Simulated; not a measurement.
Task: These are the eigenvalues of the occupied orbitals of an atom or ion with whole-number occupations (eV). All-electron calculation, scalar-relativistic Kohn-Sham, SOGGA, spin-polarised, spherical densities, point nucleus. Program: a radial shooting solver on a logarithmic mesh with Libxc functionals.

orbital  eigenvalue
1s up     -214579.5
1s down   -214579.5
2s up     -44559.85
2s down   -44559.84
2p up     -32103.53
2p down   -32103.50
3s up     -12046.28
3s down   -12046.26
3p up     -8750.961
3p down   -8750.943
3d up     -6987.371
3d down   -6987.355
4s up     -3516.013
4s down   -3515.990
4p up     -2456.032
4p down   -2456.007
4d up     -1786.453
4d down   -1786.428
4f up     -1183.733
4f down   -1183.709
5s up     -957.8729
5s down   -957.8287
5p up     -602.7425
5p down   -602.7005
5d up     -355.2728
5d down   -355.2201
6s up     -200.4248
6s down   -200.3114
5f up     -131.4081
5f down   -131.3373
6p up     -100.1651
6p down   -100.0561
6d up      -32.3531
6d down    -31.9185
7s up      -28.3221
7s down    -27.0040
7p up      -10.8830
6f up       -0.4474

Which element is it, and in what charge state? The configuration may be excited. Open shells, if any, are filled with parallel spins first.

Result: Z = 116, livermorium, charge 0: Lv in [Rn] 5f14 6d10 7s2 7p3 6f1. The list shows which subshells hold electrons but not how many an open one holds; the 1s level, -7885.7 hartree, gives Z - s = 125.6 by -(Z - s)^2/2, which with screening and relativity narrows Z to a few neighbours, and the depths of the outer levels then fix element, charge and occupations together.

Timing: the run behind this took 0.62 s of wall time on one thread (processor not recorded).
